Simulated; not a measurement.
Reactions of C$_{4}$H$_{10}$BBrO (`COB(Br)C(C)C`).

Program: an electronic-structure code. Geometries: PBE0-D4/def2-TZVP. ΔE: electronic, gas phase. CCSD(T)/CBS is the MP2 limit (def2-TZVPP, def2-QZVPP) plus CCSD(T) − MP2 in def2-TZVPP, frozen cores. This one scheme is used for every species. Functionals use def2-TZVPP. def2 core potentials past Kr. For Br, In outer-core shells are correlated without core-valence functions, which leaves a few kJ/mol of doubt a bond. Scalar relativity is left out up to krypton. One conformer a species, not always the lowest.

```
                                                                   reaction  CCSD(T)/CBS(def2) (kJ/mol)
                                  `COB(Br)C(C)C` + CH₄ → `COB(C)Br` + `CCC`                           ?
`COB(Br)C(C)C` + `C[CH2][InH][NH2]` → `C[CH2][In]([NH2])[CH](C)C` + `COBBr`                          28
          `COB(Br)C(C)C` + `O[SiH2]B(O)F` → `COB(O)C(C)C` + `O[SiH2]B(F)Br`                          13
                      `COB(Br)C(C)C` + `O[SiH3]` → `CC(C)O[SiH3]` + `COBBr`                          63
                    `COB(Br)C(C)C` + `[SiH3]S` → `COB(S)Br` + `CC(C)[SiH3]`                           1
```

Q: Fill in the missing values. (An estimate is asked.)

A: Computed: `COB(Br)C(C)C` + CH₄ → `COB(C)Br` + `CCC`: -11.5 kJ/mol.

Largest T1 diagnostic: 0.014, for `C[CH2][InH][NH2]`.

Wall-clock times of runs on species here (5 to 21 atoms): PBE0-D4/def2-TZVPP single point (15 runs), 0.25 to 7.5 s each on 2 to 4 threads, plus one NVIDIA H100 GPU for 3 of the runs; PBE0-D4/def2-TZVP vibrational analysis (12 runs), 1.7 s to 5.1 min each on 2 to 4 threads. They ran on various AMD EPYC, Arm Neoverse and Intel Xeon processors (where recorded). Some hosts and some GPUs were shared, and the program was a development build.
